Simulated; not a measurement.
Reactions of CH8O2Si2, SMILES `CO[SiH2][SiH2]O`.

Isolated molecules relaxed with PBE0-D4/def2-TZVP; ΔE leaves out vibrations. CCSD(T)/CBS adds triple-zeta CCSD(T) − MP2 to the extrapolated MP2 energy (def2 sets, frozen cores). This one scheme is used for every species. DFT in def2-TZVPP. B3LYP here is the variant with VWN-RPA as its local correlation; programs differ in this. Elements past krypton have def2 core potentials. For Ge, In outer-core shells are correlated without core-valence functions, which leaves a few kJ/mol of doubt a bond. Scalar relativity is left out up to krypton. Each species was taken in one conformer, which may not be the lowest. Close contacts that the SMILES don't draw, and that count in the energies: In···O 2.47 Å in `CO[SiH2][CH](F)[InH2]`.

| reaction | B3LYP-D4 (kcal/mol) | ωB97M-V (kcal/mol) | B2PLYP (kcal/mol) | r2SCAN-D4 (kcal/mol) | CCSD(T)/CBS(def2) (kcal/mol) |
| --- | --- | --- | --- | --- | --- |
| `CO[SiH2][SiH2]O` → `OC[SiH2]O[SiH3]` | -5.2 | -6.9 | -5.3 | -4.3 | -5.7 |
| `CO[SiH2][SiH2]O` + `CS[CH2][ZnH]` → `CO[SiH2]SC` + `O[SiH2][CH2][ZnH]` | -37.4 | -40.9 | -38.5 | -39.2 | -39.2 |
| `CO[SiH2][SiH2]O` + `Cl[SiH2][SiH2][GeH3]` → `O[SiH2][SiH2][SiH2]Cl` + `CO[SiH2][GeH3]` | -0.1 | -0.2 | -0.1 | -0.7 | -0.1 |
| `CO[SiH2][SiH2]O` + `F[SiH2]P` → `CO[SiH2]F` + `O[SiH2][SiH2]P` | -9.9 | -10.1 | -9.8 | -10.3 | -10.3 |
| `CO[SiH2][SiH2]O` → `O[SiH2][SiH3]` + `C=O` | 42.6 | 44.2 | 41.8 | 44.8 | 44.3 |
| `CO[SiH2][SiH2]O` → `O[SiH2]C(O)[SiH3]` | 22.7 | 19.9 | 23.0 | 22.0 | 21.5 |
| `CO[SiH2][SiH2]O` + CH₃NH₂ → `CN[SiH2]OC` + `O[SiH3]` | -19.4 | -21.1 | -20.4 | -18.8 | -20.0 |
| `CO[SiH2][SiH2]O` + `F[CH](F)[InH2]` → `CO[SiH2][CH](F)[InH2]` + `O[SiH2]F` | -58.3 | -61.5 | -60.3 | -59.2 | -64.5 |
| `CO[SiH2][SiH2]O` + `O[SiH2][NH][AlH2]` → `CO[SiH2]N[SiH2]O` + `O[SiH2][AlH2]` | 6.3 | 5.9 | 7.4 | 6.7 | 6.1 |
| `CO[SiH2][SiH2]O` → `O[SiH3]` + `CO[SiH]` | 37.6 | 36.3 | 36.5 | 43.2 | 39.1 |

Largest T1 diagnostic: 0.015, for `CO[SiH]`.

Wall times of runs on species here (4 to 15 atoms): PBE0-D4/def2-TZVPP single point (24 runs), 0.35 to 12 s each on 2 to 4 threads, plus one NVIDIA H100 GPU for 5 of the runs; PBE0-D4/def2-TZVP vibrational analysis (15 runs), 4 s to 2.8 min each on 2 to 4 threads, plus one NVIDIA H100 GPU for 2 of the runs. They ran on various AMD EPYC, Arm Neoverse and Intel Xeon processors (where recorded). Some hosts and some GPUs were shared, so the times are rough. The program was a development build.
